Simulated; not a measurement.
A set of 12 reactions (substitution), with CCSD(T)/CBS values in kJ/mol:

```json
{"reaction": "`C=C[SiH2][GeH3]` + HBr → `C=CBr` + `[SiH3][GeH3]`", "ΔE": "50.6"}
{"reaction": "`C=C(F)C(=C)F` + CH₃NH₂ → `C=C(F)NC` + `C=CF`", "ΔE": "16.3"}
{"reaction": "`CCCBr` + `O[SiH3]` → `CCCO[SiH3]` + HBr", "ΔE": "36.4"}
{"reaction": "`[CH3][Ge]([SH])([Cl])[Cl]` + `[OH][Sn][OH]` → `C[O][Sn][OH]` + `[SH][GeH]([Cl])[Cl]`", "ΔE": "113.6"}
{"reaction": "`FC(Cl)(Br)I` + HI → `FC(Cl)(I)I` + HBr", "ΔE": "-10.5"}
{"reaction": "`CC(C)(C)[NH][InH2]` + `[CH3][SnH]([NH2])[F]` → `[CH3][SnH]([F])[NH]C(C)(C)C` + `[NH2][InH2]`", "ΔE": "1.6"}
{"reaction": "`N=CC1(F)C[SiH2]1` + `OCS` → `N=CSCO` + `FC1C[SiH2]1`", "ΔE": "1.5"}
{"reaction": "`CC[N](C)[Al]([Cl])[Cl]` + `B[SiH2]O` → `B[SiH2]OCC` + `C[NH][Al]([Cl])[Cl]`", "ΔE": "18.8"}
{"reaction": "`[CH3][In]([NH2])[Cl]` + `NC=[Se]` → `CNC=[Se]` + `[NH2][InH][Cl]`", "ΔE": "46.4"}
{"reaction": "`BCC=O` + `OC(F)(F)F` → `O=COC(F)(F)F` + `BC`", "ΔE": "-1.6"}
{"reaction": "`C=COC(C)F` + `[SiH3]N[SiH2]Cl` → `C=CN([SiH3])[SiH2]Cl` + `CC(O)F`", "ΔE": "0.4"}
{"reaction": "`CB(Cl)O[SiH3]` + `[OH][SnH2][SeH]` → `C[O][SnH2][SeH]` + `[SiH3]OBCl`", "ΔE": "109.9"}
```

Isolated molecules relaxed with PBE0-D4/def2-TZVP; ΔE leaves out vibrations. CBS: MP2 limit from def2 TZ/QZ plus the TZ coupled-cluster correction, frozen cores. This one scheme is used for every species. Functionals use def2-TZVPP. B3LYP here is the variant with VWN-RPA as its local correlation; programs differ in this. def2 core potentials past Kr. For Br, Ge, I, In, Se, Sn outer-core shells are correlated without core-valence functions, which leaves a few kJ/mol of doubt a bond. Scalar relativity is left out up to krypton. Each species was taken in one conformer, which may not be the lowest.

(1) Give the mean, mean absolute and largest difference (level minus CCSD(T)/CBS, kJ/mol) for: PBE-D4, r2SCAN-D4, PBE0-D4, B3LYP-D4, ωB97X-V, ωB97M-V, B3LYP, HF/def2-TZVPP, SCS-MP2/def2-TZVPP, CCSD/def2-TZVPP, CCSD(T)/def2-TZVPP, SCS-MP2/def2-QZVPP, MP2/CBS(def2), CCSD/CBS(def2). (Estimate.)

The largest T1 diagnostic in the set is 0.018, for `[OH][Sn][OH]` (customary mark 0.02).

CCSD(T)/CBS is a level of theory with its own doubt, and the functionals carry their triple-zeta basis error, so these figures describe this set and don't rank the functionals.

Results:

(1) Computed: 
```tsv
level	mean	mean absolute	largest
PBE-D4	-3.7	4.5	-11.1
r2SCAN-D4	-2.4	4.5	-9.4
PBE0-D4	-2.3	3.6	-6.2
B3LYP-D4	-4.1	5.0	-11.8
ωB97X-V	-3.5	5.5	-9.3
ωB97M-V	-1.8	3.7	7.3
B3LYP	-3.4	7.0	-14.3
HF/def2-TZVPP	-3.6	10.2	-21.1
SCS-MP2/def2-TZVPP	-1.0	1.8	-4.4
CCSD/def2-TZVPP	-0.5	3.0	7.7
CCSD(T)/def2-TZVPP	-0.7	2.1	6.0
SCS-MP2/def2-QZVPP	-0.6	1.0	-3.1
MP2/CBS(def2)	1.7	4.0	9.3
CCSD/CBS(def2)	0.2	1.5	3.5
```

Wall times of runs on species here (2 to 22 atoms): PBE-D4/def2-TZVPP single point (46 runs), 0.4 to 15 s each on 2 to 6 threads, plus one NVIDIA H100 GPU for 4 of the runs; wB97X-V/def2-TZVPP single point (46 runs), 0.9 to 18 s each on 2 to 6 threads, plus one NVIDIA H100 GPU for 4 of the runs; wB97M-V/def2-TZVPP single point (46 runs), 1.2 to 27 s each on 2 to 6 threads, plus one NVIDIA H100 GPU for 4 of the runs; PBE0-D4/def2-TZVP vibrational analysis (37 runs), 3.5 s to 7.6 min each on 2 to 4 threads, plus one NVIDIA H100 GPU for one of the runs. They ran on various AMD EPYC, Arm Neoverse and Intel Xeon processors (where recorded). Some hosts and some GPUs were shared, and the program was a development build.
